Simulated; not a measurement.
A nudged elastic band was laid between two geometries of GaH8NOSi (12 atoms, charge 0, multiplicity 1).

Theory: RKS PBE0-D4/def2-mTZVP.

| Quantity | Value |
| --- | --- |
| movable images | 9 |
| climbing image | yes |
| spring | 5.0 eV/Å² |
| optimiser | quadratic models (default) |
| start path | through a guess of the saddle point |
| force threshold | 0.05 eV/Å |
| iteration limit | 60 |
| end points | relaxed |

First end point:

```xyz
12
Properties=species:S:1:pos:R:3
Ga 0.108 -0.003 0.207
H -0.194 -1.200 1.193
H 1.540 0.327 -0.364
O -1.269 0.496 -0.907
H -1.992 -0.136 -0.934
N -0.257 1.754 1.398
H -1.075 2.041 0.859
Si 1.067 2.946 1.405
H 2.239 2.288 2.027
H 1.319 3.319 -0.002
H 0.689 4.145 2.200
H -0.582 1.480 2.320
```

Last end point:

```xyz
12
Properties=species:S:1:pos:R:3
Ga -0.051 0.613 -0.295
H -0.336 -0.650 2.884
H 1.209 -0.299 -0.310
O -1.626 0.179 -1.026
H -1.659 -0.684 -1.447
N -0.125 2.274 0.464
H -1.026 2.727 0.369
Si 1.121 3.123 1.303
H 2.328 2.252 1.283
H 1.464 4.428 0.666
H 0.767 3.415 2.723
H -0.474 0.077 2.789
```

(1) Which bonds break or form, and what moves?

(2) Give the energies along the band, and the barrier.

(3) What is the geometry of the highest image?

Answers

(1) Bonds broken: Ga1–H2, N6–H12. Bonds formed: H2–H12. GaH8NOSi becomes GaH6NOSi + H2.

(2) The forces met the threshold. The highest image is number 5 of 0 to 10, 1.61 eV above the first end and 1.07 eV above the last; the last end lies 0.54 eV above the first. Beside the main top the profile has a ripple of under 15 meV (maxima at images 1, 5), which may be a very shallow well or noise. A vibrational analysis at the climbing image gives one clearly imaginary mode, 1391i cm⁻¹: a first-order saddle point. The orbitals stay closed-shell, which can raise the energy where a bond breaks towards radicals; this wasn't checked here.

```
image  path coordinate (Å)  energy (eV)  Ga1–H2 (Å)  N6–H12 (Å)  H2–H12 (Å)
    0                 0.00         0.00        1.58        1.02        2.93
    1                 0.62         0.03        1.58        1.02        2.89
    2                 1.25         0.02        1.58        1.02        2.74
    3                 1.87         0.12        1.59        1.02        2.34
    4                 2.49         0.49        1.63        1.03        1.72
    5                 3.11         1.61        1.88        1.40        1.01
    6                 3.68         0.93        2.28        1.98        0.77
    7                 4.26         0.63        2.70        2.47        0.75
    8                 4.83         0.56        3.03        2.91        0.75
    9                 5.41         0.55        3.24        3.19        0.75
   10                 5.98         0.54        3.43        3.22        0.75
```

(3) 
```xyz
12
Properties=species:S:1:pos:R:3:forces:R:3
Ga -0.054 0.265 0.061 0.00 0.00 0.00
H -0.323 -0.270 1.842 0.00 0.00 0.00
H 1.329 -0.252 -0.430 0.00 0.00 0.00
O -1.645 0.125 -0.755 -0.01 0.00 0.00
H -1.705 -0.553 -1.434 0.01 0.00 0.01
N -0.191 1.932 1.124 -0.01 -0.01 0.00
H -1.114 2.341 1.002 0.00 0.00 0.00
Si 1.106 3.050 1.455 0.00 0.00 0.00
H 2.268 2.237 1.901 0.00 0.00 0.00
H 1.515 3.835 0.257 0.00 0.00 0.00
H 0.721 4.005 2.529 0.00 0.00 0.00
H -0.315 0.742 1.850 0.00 0.01 0.00
```

Run time: 5.4 min on 4 threads of Arm Neoverse V2 (shared host), peak memory 0.33 GiB.
